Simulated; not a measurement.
Reactions of `N=[CH][SnH3]`.

Calculated with an electronic-structure code (gas phase, PBE0-D4/def2-TZVP geometries, no zero-point term in ΔE). CBS: MP2 limit from def2 TZ/QZ plus the TZ coupled-cluster correction, frozen cores. This one scheme is used for every species, atoms too. Open shells (•) are unrestricted, without spin–orbit coupling. Spin–orbit coupling would lower the free atoms: a little for C; strongly for Sn. Elements past krypton have def2 core potentials. Bonds to Sn, Te are less sure, by a few kJ/mol each and by 10 to 20 or more in all where they break to atoms, as the def2 sets lack core-valence functions. Each species was taken in one conformer, which may not be the lowest.

```tsv
reaction	CCSD(T)/CBS(def2) (kJ/mol)
`N=[CH][SnH3]` → `C=[N][SnH3]`	-19
`N=[CH][SnH3]` + H₂S → `[SH][SnH3]` + `C=N`	-88
`N=[CH][SnH3]` + `CCS` → `CC[S][SnH3]` + `C=N`	-87
`N=[CH][SnH3]` + H₂ → `[SnH4]` + `C=N`	-44
`N=[CH][SnH3]` → `[CH2]1[NH][SnH2]1`	12
`N=[CH][SnH3]` + `B[SiH2]F` → `F[SiH2][BH][SnH3]` + `C=N`	?
`N=[CH][SnH3]` + `OCF` → `N=COCF` + `[SnH4]`	9
`N=[CH][SnH3]` + `[SiH3][TeH]` → `N=C[Te][SiH3]` + `[SnH4]`	-6
`N=[CH][SnH3]` → C• + 5 H• + N• + Sn•	?
`N=[CH][SnH3]` + H–F → `[F][SnH3]` + `C=N`	?
```

Task: Fill in the missing values. (Best estimate.)

Result: The calculation gave: `N=[CH][SnH3]` + `B[SiH2]F` → `F[SiH2][BH][SnH3]` + `C=N`: -33.7 kJ/mol; `N=[CH][SnH3]` → C• + 5 H• + N• + Sn•: +2435.3 kJ/mol; `N=[CH][SnH3]` + H–F → `[F][SnH3]` + `C=N`: -78.6 kJ/mol.

Largest T1 diagnostic: 0.016, for `[CH2]1[NH][SnH2]1`.

Wall times of runs on species here (2 to 12 atoms): PBE0-D4/def2-TZVP relaxation (18 runs), 0.15 to 52 s each; PBE0-D4/def2-TZVP vibrational analysis (16 runs), 0.15 s to 2.2 min each. They ran on 2 to 4 threads of various AMD EPYC, Arm Neoverse and Intel Xeon processors (where recorded). Some hosts were shared, so the times are rough. The program was a development build.
